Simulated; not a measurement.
Task: Species: Np48+. Configuration: [Kr] 4d9 (the NIST ground configuration). All-electron calculation, scalar-relativistic Kohn-Sham, r2SCAN, spin-polarised, spherical densities, finite nucleus; open shells are filled with parallel spins first (spin-orbit coupling, left out, can overturn this in heavy ions); meta-GGA in the generalised Kohn-Sham scheme; Fermi nuclear charge, rms radius 5.7436 fm. Program: a radial shooting solver on a logarithmic mesh with Libxc functionals. Some entries of the table are withheld. Estimate them.

| orbital | occ. | eigenvalue (Ry) | <1/r> (bohr^-1) |
|---|---|---|---|
| 1s up | 1 | -8925.980 | 125.0 |
| 1s down | 1 | -8925.980 | 125.0 |
| 2s up | 1 | -1815.390 | 29.49 |
| 2s down | 1 | -1815.234 | 29.49 |
| 2p up | 3 | -1532.142 | 24.49 |
| 2p down | 3 | -1532.012 | 24.49 |
| 3s up | 1 | -583.8989 | 10.96 |
| 3s down | 1 | -583.8659 | 10.96 |
| 3p up | 3 | -504.7836 | 9.563 |
| 3p down | 3 | -504.7387 | 9.563 |
| 3d up | 5 | -438.1892 | 8.842 |
| 3d down | 5 | -438.0813 | 8.841 |
| 4s up | 1 | -256.5937 | (1) |
| 4s down | 1 | -256.2895 | (2) |
| 4p up | 3 | -228.2869 | 4.594 |
| 4p down | 3 | -227.9914 | 4.592 |
| 4d up | 5 | -201.7993 | (3) |
| 4d down | 4 | -201.4970 | (4) |

Result: 
(1) 4s up <1/r> (bohr^-1): 5.123
(2) 4s down <1/r> (bohr^-1): 5.122
(3) 4d up <1/r> (bohr^-1): 4.256
(4) 4d down <1/r> (bohr^-1): 4.255

Run time: the run behind this took 0.17 s of wall time on one thread (processor not recorded).
